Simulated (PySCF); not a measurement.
# Mayer bond orders and bond lengths

Species: C5H3Cl3.
Numbering: `[CH2:1]=[C:2]=[C:3]=[CH:4][C:5]([Cl:6])([Cl:7])[Cl:8]` (hydrogens: H9, H10 on C1; H11 on C4)

Cartesian coordinates in Å at the GFN2-xTB level; atoms count from 1:
```xyz
11
C5H3Cl3 angstrom
C      2.8434    0.0699   -0.2622
C      1.5664   -0.1869   -0.1667
C      0.3421   -0.4612   -0.0774
C     -0.9428   -0.7112    0.0189
C     -1.9685    0.3430    0.2144
Cl    -2.8775    0.0328    1.7280
Cl    -1.2665    1.9650    0.3045
Cl    -3.1433    0.3065   -1.1394
H      3.2154    1.0798   -0.2026
H      3.5671   -0.7162   -0.4045
H     -1.3304   -1.7187   -0.0390
```

Bond orders from the PBE0/pcSseg-1 density (PySCF). Geometry: GFN2-xTB; no solvent, vibrations or thermal averaging.

Problem. Where do the orders between heavy atoms depart from those drawn in the SMILES?

Solution. The largest departure is 0.312, at C2–C3 (drawn double, 1.688). Drawn double or triple, more than 0.30 short of the drawn order: C2–C3 (1.688).

Problem. Set the Mayer orders of the bonds between heavy atoms beside their lengths.

Solution. 
| bond | drawn as | length (Å) | Mayer order |
| --- | --- | --- | --- |
| C1–C2 | double | 1.306 | 2.037 |
| C2–C3 | double | 1.258 | 1.688 |
| C3–C4 | double | 1.313 | 1.764 |
| C4–C5 | single | 1.484 | 0.912 |
| C5–Cl6 | single | 1.793 | 1.036 |
| C5–Cl7 | single | 1.770 | 1.060 |
| C5–Cl8 | single | 1.793 | 1.036 |

By pair of heavy elements: C–C: lowest C4–C5 (0.912, 1.484 Å), highest C1–C2 (2.037, 1.306 Å); in 2 of the 6 pairs the longer bond (by over 0.003 Å) has the higher order (by 0.02 or more). C–Cl: lowest C5–Cl6 and C5–Cl8 (1.036, 1.793 Å), highest C5–Cl7 (1.060, 1.770 Å). Bonds named together lie within 0.004.

Problem. And the bonds to hydrogen?

Solution. C–H: 0.89 to 0.90 (3 bonds).

Problem. Sum the orders of all bonds at each heavy atom with more than one neighbour and set the sums beside the valence in the SMILES.

Solution. C1 3.830 (drawn 4), C2 3.725 (drawn 4), C3 3.452 (drawn 4), C4 3.575 (drawn 4), C5 4.044 (drawn 4). Orders between atoms that aren't bonded are not in these sums.

Mayer orders depend on the basis set.

Run time: the PBE0/pcSseg-1 NMR shielding run behind this (11 atoms in its input) needed 22 s of wall time on one thread (processor not recorded).
